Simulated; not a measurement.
A set of 12 reactions (atomization), with CCSD(T)/CBS values in kJ/mol:

```
                                                        reaction      ΔE
        `F[SiH](Cl)[O][GeH3]` → Cl• + F• + Ge• + 4 H• + O• + Si•  3108.4
`CC1=CC(C)=[O+][B-](Cl)(Cl)O1` → B• + 5 C• + 2 Cl• + 7 H• + 2 O•  7433.9
              `[OH][Sn]([OH])([OH])[F]` → F• + 3 H• + 3 O• + Sn•  2854.0
                         `F/C=C(/F)C=C(F)F` → 4 C• + 4 F• + 2 H•  4351.5
 `C[S][In]([CH3])[SiH2][InH2]` → 2 C• + 10 H• + 2 In• + S• + Si•  4845.8
                 `F[C@@H]1C[C@@H](F)C1(F)F` → 4 C• + 4 F• + 4 H•  4985.0
              `CO[SiH](F)C#N` → 2 C• + F• + 4 H• + N• + O• + Si•  4256.5
                               `NNc1ccccc1` → 6 C• + 8 H• + 2 N•  7033.1
                   `[GeH3]/[CH]=C1\CS1` → 3 C• + Ge• + 6 H• + S•  3978.9
         `[CH3][Sn]([CH3])([CH3])[Br]` → Br• + 3 C• + 9 H• + Sn•  4945.3
                `C[CH](C)[Zn][F]` → 3 C• + F• + 7 H• + Zn (atom)  4346.2
                   `C[O][SnH2][NH2]` → C• + 7 H• + N• + O• + Sn•  3570.2
```

Calculated with an electronic-structure code (gas phase, PBE0-D4/def2-TZVP geometries, no zero-point term in ΔE). CBS: MP2 limit from def2 TZ/QZ plus the TZ coupled-cluster correction, frozen cores. This one scheme is used for every species, atoms too. For atomizations the MP2-based limit and the directly extrapolated one differ by several kJ/mol either way, and by 10 to 25 for some Ge, Se and Sn compounds, so smaller differences from it don't rank the levels. Double bonds are as drawn, so ΔE can hold a change between cis and trans. DFT in def2-TZVPP. Open shells (•) are unrestricted, without spin–orbit coupling. Spin–orbit coupling would lower the free atoms: a little for B, C, Cl, F, O, S, Si; clearly for Br, Ge; strongly for In, Sn. Elements past krypton have def2 core potentials. Bonds to Br, Ge, In, Sn, Zn are less sure, by a few kJ/mol each and by 10 to 20 or more in all where they break to atoms, as the def2 sets lack core-valence functions. Scalar relativity is left out up to krypton. Each species was taken in one conformer, which may not be the lowest.

Question: Give the mean, mean absolute and largest difference (level minus CCSD(T)/CBS, kJ/mol) for: LDA (SPW92), PBE-D4, BLYP-D4, B97M-V, r2SCANh-D4, ωB97M-V, PBE-QIDH, BLYP, r2SCAN, BHLYP, CAM-B3LYP, HF/def2-SVP, MP2/def2-SVP, HF/CBS(def2). (Estimate.)

Answer: Computed: 
```
       level     mean  mean absolute  largest
 LDA (SPW92)    737.0          737.0   1270.6
      PBE-D4    116.5          122.6    320.8
     BLYP-D4    -13.5           51.1   -110.2
      B97M-V     13.5           29.6     82.8
  r2SCANh-D4    -22.8           35.5   -100.8
     ωB97M-V      4.8           29.2     63.9
    PBE-QIDH    -28.1           43.2   -122.6
        BLYP    -74.7           80.4   -202.1
      r2SCAN      7.0           40.5     90.5
       BHLYP   -211.8          211.8   -296.5
   CAM-B3LYP    -16.3           34.4    -75.3
 HF/def2-SVP  -1313.1         1313.1  -1947.7
MP2/def2-SVP   -177.3          177.3   -322.5
HF/CBS(def2)  -1326.0         1326.0  -2045.7
```

The largest T1 diagnostic in the set is 0.017, for Zn (atom) (customary mark 0.02).

CCSD(T)/CBS is a level of theory with its own doubt, and the functionals carry their triple-zeta basis error, so these figures describe this set and don't rank the functionals.

Wall times of runs on species here (8 to 17 atoms): BLYP-D4/def2-TZVPP single point (12 runs), 1.5 to 14 s each on 2 to 8 threads, plus one NVIDIA H100 GPU for 3 of the runs; PBE0-D4/def2-TZVPP single point (12 runs), 2.6 to 12 s each on 2 to 8 threads, plus one NVIDIA H100 GPU for 3 of the runs; CCSD(T)/def2-SVP single point (11 runs), 6 to 45 s each on 2 to 8 threads, plus one NVIDIA H100 GPU for 3 of the runs; B97M-V/def2-TZVPP single point (12 runs), 5.5 to 19 s each on 2 to 8 threads, plus one NVIDIA H100 GPU for 3 of the runs; PBE0-D4/def2-TZVP relaxation (12 runs), 12 s to 2.1 min each on 2 to 8 threads, plus one NVIDIA H100 GPU for 3 of the runs; CCSD(T)/def2-TZVPP single point (11 runs), 13 s to 9.3 min each on 2 to 8 threads, plus one NVIDIA H100 GPU for 4 of the runs. They ran on various AMD EPYC, Arm Neoverse and Intel Xeon processors. The hosts and some GPUs were shared, and the program was a development build.
